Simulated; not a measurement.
def2 core potentials replace the inner electrons of Sn.

B3LYP has the VWN-RPA correlation part, as in Gaussian. 

Z-matrix (Å, degrees):
```
Sn
C 1 2.1620
H 2 1.1003 1 105.84
H 2 1.1005 3 109.26 1 113.11
C 2 1.4848 3 113.43 4 127.18
C 5 1.3370 2 124.94 3 -143.24
H 6 1.0924 5 121.18 2 -178.23
H 6 1.0950 7 117.21 5 -179.90
H 5 1.0971 6 118.87 7 -0.78
S 1 2.4234 2 105.25 3 178.59
Sn 10 2.4128 1 103.75 2 179.51
H 11 1.7061 10 106.94 1 179.58
S 11 2.4191 12 106.41 10 -119.92
Sn 13 2.4172 11 103.84 12 -179.70
H 14 1.7061 13 106.60 11 179.87
S 14 2.4148 15 106.95 13 -120.27
S 14 2.4188 15 106.44 13 119.75
Sn 17 2.4179 14 103.92 15 -179.61
H 18 1.7061 17 106.52 14 179.67
S 18 2.4156 19 106.95 17 -120.05
S 18 2.4171 19 106.60 17 120.00
```
Charge 0, multiplicity 1.

Question: What LUMO, total energy, HOMO, dipole moment and HOMO–LUMO gap does B3LYP-D3(BJ)/def2-SVP // PBE0-D3(BJ)/def2-SVP run with an electronic-structure code give?

Answer: 
```yaml
LUMO: -2.11 eV
total_energy: -3365.4115 Ha
HOMO: -6.95 eV
dipole_moment: 1.38 D
HOMO–LUMO gap: 4.84 eV
```
